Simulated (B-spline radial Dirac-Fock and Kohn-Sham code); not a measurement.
## Th 6p1/2: cross section and angular parameters

System: the free thorium atom, configuration [Rn] 6d2 7s2; threshold 32.99 eV (orbital energy of the model). The computed values come from a radial atomic solver: Dirac-Hartree-Slater photoionisation with a Latter tail; cross sections with all multipoles, angular parameters from the dipole term and its interference with E2.

For linearly polarised light dσ/dΩ = σ/(4π) [1 + β P₂(cos θ) + (δ + γ cos²θ) sin θ cos φ], with θ from the polarisation vector and φ the angle between the beam and the projection of the electron momentum on the plane normal to the polarisation.

```
hν (eV)  σ (kb)       β       γ       δ
   54.4    1550   1.896   0.098  -0.005
   93.3     298   1.467   0.312  -0.011
    100     242   1.378   0.325  -0.011
    105     210   1.313   0.331  -0.010
    138    94.3   0.900   0.311  -0.002
    155    67.8   0.700   0.272   0.005
    159    63.2   0.656   0.262   0.006
    200    34.5   0.287   0.142   0.022
    211    30.3   0.216   0.112   0.026
    269    17.6   0.009   0.003   0.042
    300    14.2  -0.012  -0.018   0.047
    400    8.77   0.149   0.042   0.048
    548    5.76   0.540   0.244   0.035
    600    5.17   0.662   0.307   0.030
    816    3.63   1.035   0.480   0.013
   1600    1.61   1.534   0.471  -0.008
   1950    1.25   1.611   0.382  -0.010
   2000    1.20   1.619   0.369  -0.010
   2860   0.729   1.698   0.178  -0.010
 2984.4   0.685   1.704   0.156  -0.010
   3300   0.588   1.715   0.108  -0.010
   3450   0.549   1.719   0.089  -0.010
   3620       ?       ?       ?       ?
   4130   0.413   1.728   0.027  -0.010
   4790   0.323   1.729  -0.001  -0.010
 5414.7   0.262   1.725  -0.004  -0.010
   6250   0.204   1.718   0.016  -0.010
   8630   0.112   1.685   0.168  -0.009
  12100  0.0570   1.634   0.481  -0.003
  13700  0.0439   1.612   0.632   0.000
```

Question: Give the values at 3620 eV.

Answer: σ = 0.509 kb, β = 1.722, γ = 0.070, δ = -0.010.
